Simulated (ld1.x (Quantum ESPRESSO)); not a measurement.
# What one change does to a pseudopotential (polonium (Po), TM)

Po, norm-conserving Troullier–Martins (Kleinman–Bylander form), made with ld1.x (Quantum ESPRESSO) 7.5 (PBE, scalar-relativistic). Core [Xe] 4f14 5d10, reference 6s2 6p4. Waves: 6s (bound): rc 1.50 bohr; 6p (bound): rc 2.10 bohr. Local part: the p channel. Core correction: a·sin(br)/r model core, default radius (core density twice the valence density).

Change: wave 6s (bound): rc 1.50 bohr becomes 6s (bound): rc 1.92 bohr.

Cutoffs: the cutoffs (Ry, on a coarse ladder) from which the occupation-weighted sum of valence levels, in a spherical-Bessel basis at the reference potential, stays within 10 and 1 mRy of its value at 400 Ry; they do not see the model core or the augmentation charge, which bear on the density cutoff. Errors are all-electron minus pseudo energies relative to the spin-unpolarised reference configuration.

Q: Predict the effect on cutoff, ghosts and configuration errors.

A: The potential gets softer (60 Ry and 140 Ry → 30 Ry and 50 Ry); of the 7 tests that both files solve, the error grows in 0 and shrinks in 2 by more than 15 % and 0.3 meV (median size 50.3 → 51.0 meV); neither file shows a bound ghost. A larger radius leaves more room for a smooth pseudo-wave, so fewer plane waves are needed.

| quantity | base | changed |
| --- | --- | --- |
| cutoff, loose | 60 Ry | 30 Ry |
| cutoff, tight | 140 Ry | 50 Ry |
| loose cutoff by channel (10 mRy a level) | s 40 Ry, p 10 Ry | s 25 Ry, p 10 Ry |
| bound ghosts | none | none |
| error for 6s2 6p3, meV [ΔE 9.21 eV] | -9.2 | -9.3 |
| error for 6s2 6p2, meV [ΔE 26.20 eV] | -50 | -51 |
| error for 6s2 6p1, meV [ΔE 51.71 eV] | -168 | -171 |
| error for 6s2 6p3.5, meV [ΔE 3.69 eV] | -2.5 | -2.5 |
| error for 6s0 6p6, meV [ΔE 23.23 eV] | -146 | -111 |
| error for 6s1 6p5, meV [ΔE 11.46 eV] | -36 | -29 |
| error for 6s2 6p0, meV [ΔE 86.31 eV] | -426 | -436 |
| s: phases at 2.31 bohr within 0.05 rad from the reference energy up to (Ry; the scan ends near 5) | 2.0 | 2.2 |
| p: phases at 2.31 bohr within 0.05 rad from the reference energy up to (Ry; the scan ends near 5) | 3.9 | 3.9 |

Of two timed runs behind this, the shorter took 1.5 s of wall time and the longer 2.1 s, on one thread (processor not recorded).
